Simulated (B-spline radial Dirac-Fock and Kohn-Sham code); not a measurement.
Relative photoemission cross sections at 600 eV: 4f5/2, 4f7/2, Pb to Cf

The computed values come from a radial finite-basis atomic code: independent-particle photoionisation in a Dirac-Hartree-Slater potential with a Latter tail, all multipoles, thresholds from Dirac-Fock ΔSCF. Cross sections are relative to C 1s, computed as 175.8 kb at this energy; β is from the dipole term. Free atoms in their tabulated ground configurations, whose changes along a row show as steps; without correlation, outer binding energies come out low.

```
 Z  element  σ 4f5/2  σ 4f7/2  β 4f7/2  binding 4f7/2 (eV)
82       Pb     7.09     9.28     0.64               143.4
86       Rn     8.46     11.2     0.51               229.6
88       Ra     8.99     12.0     0.44               286.9
89       Ac     9.21     12.3     0.40               315.3
90       Th     9.37     12.6     0.37               344.2
91       Pa     9.50     12.8     0.35               362.6
92        U     9.55     13.0     0.34               386.3
93       Np     9.45     13.0     0.35               410.1
94       Pu     9.13     12.8     0.39               428.7
95       Am     8.30     12.1     0.48               452.8
96       Cm     6.59     10.6     0.68               483.0
97       Bk     3.55     7.23     0.99               501.7
98       Cf     1.04     3.10     1.51               526.6
```
